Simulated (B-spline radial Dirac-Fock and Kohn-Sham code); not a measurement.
# Elastic scattering of 1.47 keV positrons by neutral hassium

Method: relativistic (Dirac) partial waves in the static field of the Dirac-Fock atom, without polarisation or absorption potentials. Computed with a B-spline atomic structure program.

Input file task.json (cfg lists n, l and occupation; rrms is the nuclear radius in fm):

```json
{"items": [{
  "Z": 108,
  "q": 0,
  "cfg": [[1, 0, 2], [2, 0, 2], [2, 1, 6], [3, 0, 2], [3, 1, 6], [3, 2, 10], [4, 0, 2], [4, 1, 6], [4, 2, 10], [4, 3, 14], [5, 0, 2], [5, 1, 6], [5, 2, 10], [5, 3, 14], [6, 0, 2], [6, 1, 6], [6, 2, 6], [7, 0, 2]],
  "A": 269,
  "rrms": 5.9666,
  "do": "elastic",
  "energies": [[1470.0, 1]],
  "theta": [0, 0.5, 1, 2, 4, 8, 12, 16, 24, 32, 45, 60, 75, 90, 105, 120, 135, 150, 165, 180]
}]}
```

Command: `python xray2_run.py task.json out`

| θ (°) | dσ/dΩ (a₀²/sr) |
| --- | --- |
| 0 | 197 |
| 0.5 | 195 |
| 1 | 189 |
| 2 | 168 |
| 4 | 108 |
| 8 | 30.9 |
| 12 | 9.95 |
| 16 | 4.37 |
| 24 | 1.47 |
| 32 | 0.698 |
| 45 | 0.287 |
| 60 | 0.137 |
| 75 | 0.0790 |
| 90 | 0.0515 |
| 105 | 0.0368 |
| 120 | 0.0283 |
| 135 | 0.0233 |
| 150 | 0.0204 |
| 165 | 0.0188 |
| 180 | 0.0183 |

The total elastic cross section is 9.18 a₀², the first transport cross section 0.783 a₀² and the second, weighted with (3/2) sin²θ, 1.45 a₀². The mean deflection is ⟨1 − cos θ⟩ = 0.0853, and 2.1 % of the collisions scatter beyond 90°.
